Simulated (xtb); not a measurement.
The aim was a calculation of trichloroethylene (C2HCl3), singlet, geometry from GFN2-xTB with GFN2-xTB with ALPB(water) run with xtb.

xtb was given this input:
```
$ xtb mol.xyz --gfn 2 --chrg 0 --uhf 0 --alpb water --iterations 3 --json

# file mol.xyz
6

Cl     2.16430428     0.65063115    -0.02488394
C      0.96868077    -0.56892736    -0.03455329
C     -0.33236363    -0.29237070    -0.00141803
Cl    -0.96728152     1.29724732     0.05435331
Cl    -1.50022928    -1.55086072    -0.01269355
H      1.33660808    -1.58151327    -0.06936094
```

It wrote (shortened):

```
          :  Broyden damping             0.4000000          :
          :  net charge                          0          :
          :  unpaired electrons                  0          :
          ...................................................
ERROR STOP

Error termination. Backtrace:

 iter      E             dE          RMSdq      gap      omega  full diag
   1    -18.4742294 -0.184742E+02  0.541E+00    4.56       0.0  T
   2    -18.4969401 -0.227107E-01  0.322E+00    3.97       1.0  T
   3    -18.4944009  0.253913E-02  0.170E+00    4.11       1.0  T

   *** convergence criteria cannot be satisfied within 3 iterations ***

         #    Occupation            Energy/Eh            Energy/eV
      -------------------------------------------------------------
         1        2.0000           -1.0839142             -29.4948
       ...           ...                  ...                  ...
         9        2.0000           -0.5076820             -13.8147
        10        2.0000           -0.4733133             -12.8795
        11        2.0000           -0.4567326             -12.4283
        12        2.0000           -0.4558381             -12.4040
        13        2.0000           -0.4467132             -12.1557
        14        2.0000           -0.4410543             -12.0017
        15        2.0000           -0.4094444             -11.1415 (HOMO)
        16                         -0.2584769              -7.0335 (LUMO)
        17                         -0.1991885              -5.4202
        18                         -0.1698230              -4.6211
        19                         -0.1168936              -3.1808
        20                         -0.0172185              -0.4685
       ...                                ...                  ...
        36                          0.5456762              14.8486
      -------------------------------------------------------------
                  HL-Gap            0.1509675 Eh            4.1080 eV
             Fermi-level           -0.3339606 Eh           -9.0875 eV

########################################################################
[ERROR] Program stopped due to fatal error
-3- Single point calculation terminated
-2- xtb_calculator_singlepoint: Electronic structure method terminated
-1- scf: Self consistent charge iterator did not converge
########################################################################

abnormal termination of xtb
```

Why isn't this the intended calculation, and what should change?

--iterations 3 is too few SCF cycles. The run doesn't converge: `-1- scf: Self consistent charge iterator did not converge`. Mend: leave the default.
```diff
-$ xtb mol.xyz --gfn 2 --chrg 0 --uhf 0 --alpb water --iterations 3 --json
+$ xtb mol.xyz --gfn 2 --chrg 0 --uhf 0 --alpb water --json
```
The mended run converges to -18.41423 Eh.
